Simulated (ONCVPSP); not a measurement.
# Plane-wave convergence, ONCV potential for palladium (Pd)

Pd, optimised norm-conserving Vanderbilt (ONCV), made with ONCVPSP 4.0.1 (PBEsol, scalar-relativistic). Core [Ar] 3d10, reference 4s2 4p6 4d10. Waves: 4s: rc 1.30 bohr, ncon 4, nbas 8, qcut 8.1 1/bohr, 1 projector; 4p: rc 1.60 bohr, ncon 4, nbas 8, qcut 8.2 1/bohr, 3 projectors, debl 2.6 Ha; 4d: rc 1.35 bohr, ncon 3, nbas 6, qcut 7.7 1/bohr, 2 projectors, debl 0.7 Ha. Local part: polynomial inside 1.25 bohr (lpopt 2, dvloc0 4 Ha). Core correction: Teter function, fcfact 3.5, rcfact 1.4.

For each optimised wave give the share of its norm inside rc, the residual kinetic energy above qcut (Ha) and the cutoffs (Ha) for errors of 10, 1, 0.1 and 0.01 mHa per electron.

```tsv
wave	norm inside rc	residual KE	10 mHa	1 mHa	0.1 mHa	0.01 mHa
4s	0.865	1.5e-04	22.8	28.5	38.3	102.5
4p	0.917	5.0e-07	13.9	17.5	20.3	23.2
p projector 2	0.041	1.4e-06	10.4	14.3	17.6	27.3
p projector 3	0.086	1.6e-05	12.8	16.6	27.9	35.3
4d	0.469	3.4e-04	21.4	26.9	45.9	98.8
d projector 2	0.090	1.1e-04	18.1	24.6	29.9	51.0
```

The occupied waves need 28 Ha and 46 Ha for 1 and 0.1 mHa. 1 of 4 tests not solved or not reliable.

Cost: the ONCVPSP run behind this needed 3.7 s (wall time) on one thread (processor not recorded).
